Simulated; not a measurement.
Compare A (`N[Si@@H](Cl)[C@H](O)F`) with its isomer B (`CN[Si](O)(F)Cl`).

Isolated molecules relaxed with PBE0-D4/def2-TZVP; ΔE leaves out vibrations. CCSD(T)/CBS is the MP2 limit (def2-TZVPP, def2-QZVPP) plus CCSD(T) − MP2 in def2-TZVPP, frozen cores. Functionals use def2-TZVPP. B3LYP here is the variant with VWN-RPA as its local correlation; programs differ in this. One conformer a species, not always the lowest.

A:

Z-matrix (Å, degrees):
```
Si
Cl 1 2.071
C 1 1.909 2 104.7
N 1 1.690 2 115.7 3 117.4
H 1 1.477 2 105.9 3 -120.0
O 3 1.374 1 109.4 2 -158.7
F 3 1.404 1 107.1 2 82.2
H 3 1.097 1 112.9 2 -32.7
H 4 1.007 1 120.0 2 -75.9
H 4 1.006 1 122.3 2 76.7
H 6 0.963 3 109.6 1 171.0
```

B:

Z-matrix (Å, degrees):
```
C
N 1 1.451
H 1 1.095 2 112.9
H 1 1.093 2 110.8 3 121.9
H 1 1.092 2 109.6 3 -119.8
Si 2 1.687 1 124.0 3 90.8
H 2 1.008 1 114.0 3 -63.4
F 6 1.587 2 105.6 1 -179.5
O 6 1.623 2 112.4 1 57.8
Cl 6 2.037 2 115.4 1 -61.4
H 9 0.959 6 116.3 2 49.2
```

Which is lower in electronic energy at CCSD(T)/CBS, and by how much? (Estimate.)

The calculation gave: B, by 84.1 kcal/mol.

Give E(B) − E(A) in kcal/mol with CCSD(T)/def2-TZVPP, B3LYP-D4, r2SCAN-D4, B3LYP, PBE0-D4, CCSD/def2-TZVPP, B2PLYP. (Best estimate.)

Computed: CCSD(T)/def2-TZVPP -83.3, B3LYP-D4 -80.8, r2SCAN-D4 -81.5, B3LYP -80.2, PBE0-D4 -79.3, CCSD/def2-TZVPP -84.2, B2PLYP -82.8. None reverses the order clearly.

Largest T1 diagnostic: 0.011.

From PBE to PBE0 (25 % exact exchange), in def2-TZVPP and without D4, E(B) − E(A) moves by −3.8 kcal/mol.

Wall-clock times of runs on species here (11 atoms): PBE0-D4/def2-TZVPP single point (2 runs), 3.5 to 3.9 s each; B3LYP-D4/def2-TZVPP single point (2 runs), 5.5 to 6.5 s each; MP2/def2-QZVPP single point (2 runs), 23 to 28 s each; CCSD(T)/def2-TZVPP single point (2 runs), 4.9 to 5.7 min each. They ran on 4 threads of Arm Neoverse V2. The hosts were shared with other jobs. The program was a development build.
